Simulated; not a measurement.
Coupled-cluster diagnostics for Ge(NCO)H3 (CH3GeNO).

Geometry of the singlet (r2SCAN-D4/def2-SVP):

Cartesian coordinates in Å:
```
Ge -0.701 -0.658 -0.491
N 0.605 0.223 0.420
C 1.255 1.125 0.877
O 1.923 1.971 1.346
H -2.057 -0.177 0.037
H -0.489 -2.145 -0.210
H -0.535 -0.338 -1.980
```

Correlated methods freeze 12 core orbitals; core or outer-core shells of Ge are correlated, in sets that lack core-valence functions.

**Question.** Estimate the CCSD(T) correlation energy, the shares of MP2 and (T), T1 and the reference's ⟨S²⟩ for: charge 0, singlet, own geometry in def2-TZVPP; and the rough time on 4 threads of INTEL XEON PLATINUM 8581C on a shared host.

**Answer.** 
```csv
state,basis,correlation (eV),MP2 share (%),(T) share (%),T1,⟨S²⟩ (pure),wall time
"charge 0, singlet, own geometry",def2-TZVPP,-23.690,95.0,4.3,0.015,0.00 (0.00),20 s
```
Customary marks for T1 are 0.02 (closed shells), 0.045 (open shells) and about 0.05 (3d metals). T1 stays under 0.02 throughout.

Hardware used: 4 threads of Intel Xeon Platinum 8581C. The machine was shared with other jobs. The program was a development build.
